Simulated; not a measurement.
A set of 12 reactions (group exchange), with CCSD(T)/CBS values in kJ/mol:

```tsv
reaction	ΔE
`C#[C][Zr]([F])([F])[F]` + `c1ccccc1` → `[F][Zr]([F])([F])[c]1ccccc1` + `C#C`	63.8
`[SeH][SiH2]Br` + `[CH3][SnH3]` → `[CH3][SnH2][SeH]` + `[SiH3]Br`	-23.6
`[SiH3][SiH2][SeH]` + `C1OCS1` → `[SeH]C1OCS1` + `[SiH3][SiH3]`	93.5
`[SiH3][CH2][GaH][Cl]` + `C=C` → `C=C[CH2][GaH][Cl]` + SiH₄	40.6
`CNCSS` + `CCSCC` → `CCCSCC` + `NCSS`	-27.3
`N=C(N)[TeH]` + `BF` → `N=C(N)BF` + H₂Te	-37.3
`[OH][SbH][CH2][SiH3]` + `CNC(C)N` → `CNC(N)[SiH3]` + `C[CH2][SbH][OH]`	51.2
`S=C[SiH2][SeH]` + `C=C(C)O` → `C/C(O)=C\[SeH]` + `[SiH3]C=S`	115.4
`[BH2][Ga]([BH2])[F]` + `O[SiH]1CN1` → `B[Si]1(O)CN1` + `[BH2][GaH][F]`	13.7
`BC(C)(C)Cl` + `CBCF` → `BC(F)BC` + `CC(C)Cl`	-1.6
`BCB(C)O` + `[OH][GeH3]` → `[BH2][GeH2][OH]` + `CB(C)O`	26.4
`FCCF` + `FC1=CN1` → `FCC1=C(F)N1` + `CF`	-0.1
```

Computed with an electronic-structure code on PBE0-D4/def2-TZVP structures; ΔE is electronic, products minus reactants. CBS: MP2 limit from def2 TZ/QZ plus the TZ coupled-cluster correction, frozen cores. This one scheme is used for every species. DFT in def2-TZVPP. B3LYP here is the variant with VWN-RPA as its local correlation; programs differ in this. def2 core potentials past Kr. For Br, Ga, Ge, Sb, Se, Sn, Te, Zr outer-core shells are correlated without core-valence functions, which leaves a few kJ/mol of doubt a bond. Scalar relativity is left out up to krypton. One conformer a species, not always the lowest. Close contacts that the SMILES don't draw, and that count in the energies: Cl···B 2.09 Å in `BC(C)(C)Cl`.

(1) Give the mean, mean absolute and largest difference (level minus CCSD(T)/CBS, kJ/mol) for: PBE-D4, r2SCAN-D4, ωB97X-V, B2PLYP, PBE, r2SCAN, PBE0, B3LYP, MP2/def2-TZVPP, CCSD/def2-TZVPP, HF/def2-QZVPP, MP2/def2-QZVPP, SCS-MP2/def2-QZVPP, HF/CBS(def2). (Best estimate.)

The largest T1 diagnostic in the set is 0.017, for `C#[C][Zr]([F])([F])[F]` (customary mark 0.02).

CCSD(T)/CBS is a level of theory with its own doubt, and the functionals carry their triple-zeta basis error, so these figures describe this set and don't rank the functionals.

## Answers

(1) Computed: 
| level | mean | mean absolute | largest |
| --- | --- | --- | --- |
| PBE-D4 | -2.2 | 6.9 | -13.4 |
| r2SCAN-D4 | 0.0 | 4.8 | -9.4 |
| ωB97X-V | -0.9 | 3.5 | -7.7 |
| B2PLYP | -0.8 | 3.1 | 7.1 |
| PBE | -2.1 | 6.4 | -11.8 |
| r2SCAN | 0.1 | 4.7 | -8.8 |
| PBE0 | -0.6 | 4.3 | 7.4 |
| B3LYP | -1.8 | 4.3 | 10.2 |
| MP2/def2-TZVPP | 0.7 | 3.8 | 6.9 |
| CCSD/def2-TZVPP | -0.6 | 2.3 | -7.2 |
| HF/def2-QZVPP | 0.2 | 7.4 | -20.7 |
| MP2/def2-QZVPP | 1.0 | 2.8 | 8.8 |
| SCS-MP2/def2-QZVPP | 0.1 | 2.0 | 5.4 |
| HF/CBS(def2) | 0.2 | 7.4 | -20.7 |

Wall times of runs on species here (3 to 18 atoms): PBE-D4/def2-TZVPP single point (48 runs), 0.3 to 6 s each on 2 to 4 threads, plus one NVIDIA H100 GPU for 2 of the runs; wB97X-V/def2-TZVPP single point (48 runs), 0.75 to 13 s each on 2 to 4 threads, plus one NVIDIA H100 GPU for 2 of the runs; MP2/def2-QZVPP single point (40 runs), 4.7 to 49 s each on 2 to 4 threads, plus one NVIDIA H100 GPU for 2 of the runs; CCSD(T)/def2-TZVPP single point (48 runs), 0.75 s to 17 min each on 2 to 4 threads, plus one NVIDIA H100 GPU for 2 of the runs. They ran on various AMD EPYC, Arm Neoverse and Intel Xeon processors (where recorded). Some hosts and some GPUs were shared with other jobs. The program was a development build.
